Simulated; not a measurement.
Correlation energies from several functionals, in hartree. Species: Zn [Ar] 3d10 4s2; Sr [Kr] 5s2; Ne [Ne]. Method: non-relativistic Kohn-Sham, PBE, spin-polarised, spherical densities, point nucleus; computed with a radial shooting solver on a logarithmic mesh with Libxc functionals. Every spin shell is full or empty, so the densities are truly spherical. Functionals are evaluated on that one density, not self-consistently.

functional       Zn       Sr        Ne
PW92        -2.6529  -3.4411  -0.74030
Wigner      -1.5846  -1.9973  -0.51481
Chachiyo    -2.6119  -3.3924  -0.72476
LYP         -1.4303  -1.8350  -0.38302
AM05        -2.4416  -3.1806  -0.66533
OP (B88)    -1.3753  -1.7662  -0.37738
TPSS        -1.4054  -1.8531  -0.35036
SCAN        -1.4250  -1.8560  -0.34404
B95         -1.6757  -2.2314  -0.38777

Run times: 3 timed runs behind this needed 0.11 to 0.21 s of wall time each, on one thread (processor not recorded).
